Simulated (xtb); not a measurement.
acetate (C2H3O2), SMILES CC(=O)[O-], charge -1. All values are semi-empirical tight-binding results from xtb (GFN2-xTB unless named), good for trends rather than for accurate numbers. Coordinates come from a GFN2-xTB optimisation.

Computed properties:
```
Item                                             Result
---------------------------------------  --------------
point group as xtb finds it                          Cs
orbital gap                                     5.33 eV
zero-point energy                         29.7 kcal/mol
G − E(el) at 298.15 K (modified RRHO)     12.6 kcal/mol
static polarisability (D4 model)             36.5 bohr³
solvation energy, GFN2-xTB/ALPB(water)   -66.7 kcal/mol
solvation energy, GFN2-xTB/ALPB(hexane)  -39.5 kcal/mol
```

**Question.** Give the IR lines (harmonic; lines under 4 % of the strongest left out, lines within 3 cm⁻¹ merged). (Estimate from the structure and the level; the computed values follow.)

**Answer.** ν (cm⁻¹): 827 (m), 951 (w), 1316 (m), 1322 (m), 1772 (vs), 2987 (w), 2992 (w), 2998 (w) (against the strongest line: vs over 80 %, s over 45 %, m over 15 %, w over 4 %, vw less)
